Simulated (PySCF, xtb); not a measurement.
Si(Cl)2(H)(NHMe) (CH5Cl2NSi), SMILES CN[SiH](Cl)Cl. The values are those of a single conformer.

Harmonic wavenumbers (cm⁻¹) from GFN2-xTB in xtb at its own minimum, in rising order: 84, 131, 136, 145, 228, 321, 450, 473, 543, 664, 674, 823, 1071, 1108, 1163, 1358, 1422, 1485, 1495, 2251, 2936, 2994, 3041, 3446.

Task: What does PBE-D3(BJ)/def2-SVP run with PySCF give at its own minimum? (An estimate is asked for; the answer gives what the named calculation found.)

Result: 51, 116, 154, 173, 267, 304, 447, 517, 566, 755, 796, 827, 1060, 1098, 1127, 1342, 1399, 1414, 1445, 2222, 2929, 3007, 3045, 3511. Paired by order, the mean absolute difference is 32 cm⁻¹ and the zero-point energies are 40.7 and 40.8 kcal/mol.
